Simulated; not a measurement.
Problem. These are the eigenvalues of the occupied orbitals of an atom or ion with whole-number occupations (eV). Calculated with a radial shooting solver on a logarithmic mesh with Libxc functionals: scalar-relativistic Kohn-Sham, PBE, spin-unpolarised, spherical densities, point nucleus.

| orbital | eigenvalue |
|---|---|
| 1s | -106176.2 |
| 2s | -25057.34 |
| 2p | -22365.82 |

Which element is it, and in what charge state? The configuration may be excited.

Solution. Z = 86, radon, charge +76: Rn76+ in [Ne]. The list shows which subshells hold electrons but not how many an open one holds; the 1s level, -3901.9 hartree, gives Z - s = 88.3 by -(Z - s)^2/2, which with screening and relativity narrows Z to a few neighbours, and the depths of the outer levels then fix element, charge and occupations together.

The calculation behind this needed 0.06 s of wall time on one thread (processor not recorded).
